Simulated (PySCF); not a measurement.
C3H8OSi2, SMILES CO[Si@@H]1C=C[SiH2]1.

Geometry: B3LYP-D3(BJ)/def2-SVP. The structure was generated by enumeration; whether it is a known compound was not checked. The values are those of a single conformer.

Two levels are set side by side: PBE/def2-TZVP (PySCF) and r2SCAN/def2-TZVP (PySCF). Same geometry, gas phase. Differences are taken from unrounded values.

```json
[
 {"quantity": "orbital gap (eV)", "PBE": "4.44"},
 {"quantity": "highest occupied level (eV)", "PBE": "-6.25"},
 {"quantity": "lowest empty level (eV)", "PBE": "-1.81"},
 {"quantity": "dipole moment (D)", "PBE": "1.25"},
 {"quantity": "mean polarisability (bohr³)", "PBE": "94.7"}
]
```

**Question.** These are the PBE values. What does r2SCAN give? (An estimate is asked for; the answer gives what the named calculation found.)

**Answer.** 
```csv
quantity,r2SCAN,PBE minus r2SCAN
orbital gap (eV),4.91,-0.47
highest occupied level (eV),-6.51,0.26
lowest empty level (eV),-1.60,-0.21
dipole moment (D),1.26,-0.01
mean polarisability (bohr³),92.2,2.5
```

Rough cost on one machine, each run with all the roots and properties that it gave: r2SCAN against PBE about 4 times.
